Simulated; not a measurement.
Consider the redistribution: `BB(C)[SiH2]F` + `CBOCC` → `BB(C)CC` + `CBO[SiH2]F`.

Computed with an electronic-structure code on PBE0-D4/def2-TZVP structures; ΔE is electronic, products minus reactants. CCSD(T)/CBS is the MP2 limit (def2-TZVPP, def2-QZVPP) plus CCSD(T) − MP2 in def2-TZVPP, frozen cores. DFT in def2-TZVPP. Each species was taken in one conformer, which may not be the lowest.

| level | ΔE (kcal/mol) |
| --- | --- |
| B2PLYP | -44.3 |
| MP2/def2-TZVPP | -47.7 |
| HF/CBS(def2) | -49.4 |
| CCSD/CBS(def2) | -46.2 |

What does CCSD(T)/CBS give? (An estimate is asked.)

The calculation gave: -45.3 kcal/mol. The listed levels differ from it by 1.0, -2.4, -4.1, -0.9 kcal/mol.

Largest T1 diagnostic among the species: 0.013.

In def2-TZVPP, CCSD(T) changes the Hartree–Fock value by +4.2 kcal/mol (the triples alone add +0.9 kcal/mol) and MP2 changes it by +1.1 kcal/mol. From PBE to PBE0 (25 % exact exchange), in def2-TZVPP and without D4, ΔE moves by −3.4 kcal/mol.

CCSD(T)/CBS has its own doubt, a few kJ/mol and more with outer-core shells, so smaller differences from it don't rank the levels.

Wall-clock times of runs on species here (11 to 15 atoms): PBE0-D4/def2-TZVPP single point (4 runs), 2.6 to 4.7 s each; PBE0-D4/def2-TZVP vibrational analysis, 5 min. They ran on 4 threads of Arm Neoverse V1 (where recorded). Some hosts were shared, and the program was a development build.
